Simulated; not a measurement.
N I, 7 electrons, occupied as [He] 2s2 2p3. All-electron calculation, Dirac Kohn-Sham, LDA (Slater exchange, Perdew-Wang correlation), spin-unpolarised, spherical densities, point nucleus; open shells are shared between the two j in proportion to 2j + 1. Program: a radial shooting solver on a logarithmic mesh with Libxc functionals.

Unscreened Slater integrals over Kohn-Sham orbitals (hartree). Large and small components are both included.

F0(2p3/2,2p3/2): 0.63172
F2(2p3/2,2p3/2): 0.27776
F0(2p3/2,2p1/2): 0.63211
G2(2p3/2,2p1/2): 0.27787
F0(2p3/2,2s1/2): 0.65622
G1(2p3/2,2s1/2): 0.39656
F0(2p3/2,1s1/2): 0.92930
G1(2p3/2,1s1/2): 0.090624
F0(2p1/2,2p1/2): 0.63250
F0(2p1/2,2s1/2): 0.65663
G1(2p1/2,2s1/2): 0.39676
F0(2p1/2,1s1/2): 0.93051
G1(2p1/2,1s1/2): 0.090853
F0(2s1/2,2s1/2): 0.68614
F0(2s1/2,1s1/2): 0.98008
G0(2s1/2,1s1/2): 0.069618
F0(1s1/2,1s1/2): 4.0799

Timing: the calculation behind this took 0.04 s on one thread (processor not recorded).
